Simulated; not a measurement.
(H2Al-mu-Me)2 (C₂H₁₀Al₂), relaxed as a singlet with RKS PBE-D4/def2-SVP, starting from the GFN2-xTB geometry. Force threshold 0.02 eV/Å.

Start:

Cartesian coordinates in Å:
```
Al 0.733 0.179 1.067
H 0.267 1.100 2.229
H 2.112 -0.517 1.226
C -0.913 -1.212 0.833
Al -0.729 -0.183 -1.068
H -2.111 0.508 -1.239
H -0.254 -1.105 -2.225
C 0.909 1.216 -0.831
H -1.425 -2.004 0.256
H -0.467 -1.759 1.684
H -1.733 -0.614 1.281
H 1.428 2.003 -0.253
H 0.458 1.770 -1.674
H 1.724 0.618 -1.288
```

```csv
step,energy (eV),largest force component (eV/Å),SCF passes
1,-15413.8858,0.695,17
2,-15414.0927,0.409,17
3 (rejected),-15414.0830,0.237,18
4,-15414.1277,0.086,19
5,-15414.1328,0.051,18
6,-15414.1334,0.009,12
```

Force components are those of the run's own axes.

End:

| atom | x (Å) | y (Å) | z (Å) |
| --- | --- | --- | --- |
| Al1 | 0.7283 | 0.1788 | 1.0618 |
| H2 | 0.2247 | 1.2293 | 2.1544 |
| H3 | 2.0771 | -0.6654 | 1.1996 |
| C4 | -0.9496 | -1.1465 | 0.8446 |
| Al5 | -0.7259 | -0.1817 | -1.0631 |
| H6 | -2.0765 | 0.6585 | -1.2076 |
| H7 | -0.2165 | -1.2341 | -2.1511 |
| C8 | 0.9476 | 1.1491 | -0.8438 |
| H9 | -1.3317 | -1.9716 | 0.1989 |
| H10 | -0.3757 | -1.7299 | 1.6023 |
| H11 | -1.8203 | -0.6980 | 1.3611 |
| H12 | 1.3303 | 1.9720 | -0.1956 |
| H13 | 0.3704 | 1.7350 | -1.5970 |
| H14 | 1.8177 | 0.7043 | -1.3644 |

By distances, no bond broke or formed. The bond that changes most is Al1–H3, from 1.55 to 1.60 Å (atoms count from 1).

No frequencies were taken in this run, so the end may be a saddle point.

Hardware: 4 threads of Intel Xeon on a shared host. Wall time 12 s.
